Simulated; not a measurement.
cis-[Co(NCS)2(en)2]+ (C6H16CoN6S2⁺). The state is a quintet with charge 1. Geometry PBE-D4/def2-SVP; atoms count from 1.

```xyz
31

Co    0.2036    0.1528    0.4627
N     0.6144   -0.8737    2.0299
C     1.1002   -1.4267    2.9869
S     1.7309   -2.1644    4.2617
N     0.7444    1.8941    1.0580
C     0.9254    2.9486    1.6172
S     1.1778    4.3505    2.3506
N    -0.8031   -1.7035   -0.3255
C    -2.0819   -1.8280    0.4081
C    -2.7885   -0.4768    0.4245
N    -1.8771    0.5297    0.9988
H    -0.9687   -1.7628   -1.3405
H    -0.1890   -2.4943   -0.0890
H    -2.7490   -2.6084   -0.0168
H    -1.8395   -2.1329    1.4466
H    -3.0411   -0.1656   -0.6118
H    -3.7500   -0.5556    0.9765
H    -1.8244    0.4312    2.0236
H    -2.2042    1.4893    0.8252
N     2.1123   -0.3536   -0.4650
C     2.1400   -0.0103   -1.8985
C     1.3308    1.2639   -2.1150
N    -0.0357    1.0735   -1.5808
H     2.7457    0.2597    0.0691
H     2.4388   -1.3136   -0.2923
H     3.1710    0.1207   -2.2926
H     1.6869   -0.8513   -2.4660
H     1.7939    2.0984   -1.5499
H     1.3385    1.5493   -3.1889
H    -0.6181    0.5711   -2.2661
H    -0.4840    1.9887   -1.4405
```

Single mean-field runs in def2-TZVP are fitted with def2-universal-jkfit. The name describes the singlet; other states may take another shape. At PBE0-D4/def2-TZVP a singlet of charge 1 lies 0.56 eV below the quintet, each at its own geometry.

Q: Estimate the Mulliken populations of the heavy atoms from the PBE0/def2-TZVP orbitals of the program.

A: 
```json
{"atom": "Co1", "charge (e)": "0.28", "spin (α − β)": "2.89", "d electrons": "7.34"}
{"atom": "N2", "charge (e)": "-0.14", "spin (α − β)": "0.20", "d electrons": "–"}
{"atom": "C3", "charge (e)": "0.08", "spin (α − β)": "-0.08", "d electrons": "–"}
{"atom": "S4", "charge (e)": "-0.07", "spin (α − β)": "0.31", "d electrons": "–"}
{"atom": "N5", "charge (e)": "-0.14", "spin (α − β)": "0.20", "d electrons": "–"}
{"atom": "C6", "charge (e)": "0.08", "spin (α − β)": "-0.08", "d electrons": "–"}
{"atom": "S7", "charge (e)": "-0.07", "spin (α − β)": "0.31", "d electrons": "–"}
{"atom": "N8", "charge (e)": "-0.46", "spin (α − β)": "0.06", "d electrons": "–"}
{"atom": "C9", "charge (e)": "-0.17", "spin (α − β)": "0.00", "d electrons": "–"}
{"atom": "C10", "charge (e)": "-0.18", "spin (α − β)": "0.00", "d electrons": "–"}
{"atom": "N11", "charge (e)": "-0.42", "spin (α − β)": "0.07", "d electrons": "–"}
{"atom": "N20", "charge (e)": "-0.42", "spin (α − β)": "0.07", "d electrons": "–"}
{"atom": "C21", "charge (e)": "-0.18", "spin (α − β)": "0.00", "d electrons": "–"}
{"atom": "C22", "charge (e)": "-0.17", "spin (α − β)": "0.00", "d electrons": "–"}
{"atom": "N23", "charge (e)": "-0.46", "spin (α − β)": "0.06", "d electrons": "–"}
```
Mulliken values depend strongly on the basis.

Q: Where does the spin sit?

A: Summed by element: Co 2.89, N 0.65, C -0.16, S 0.62, H 0.00, of 4 unpaired in all. Largest on single atoms: Co1 2.89, S4 0.31, S7 0.31.

Q: And the Mayer bond orders between heavy atoms (over 0.3)?

A: Co1–N2 0.80 (1.92 Å); Co1–N5 0.80 (1.92 Å); Co1–N8 0.37 (2.25 Å); Co1–N11 0.43 (2.18 Å); Co1–N20 0.43 (2.18 Å); Co1–N23 0.37 (2.25 Å); N2–C3 2.15 (1.21 Å); C3–S4 1.91 (1.60 Å); N5–C6 2.15 (1.21 Å); C6–S7 1.91 (1.60 Å); N8–C9 0.94 (1.48 Å); C9–C10 1.01 (1.52 Å); C10–N11 0.97 (1.47 Å); N20–C21 0.97 (1.47 Å); C21–C22 1.01 (1.52 Å); C22–N23 0.94 (1.48 Å).
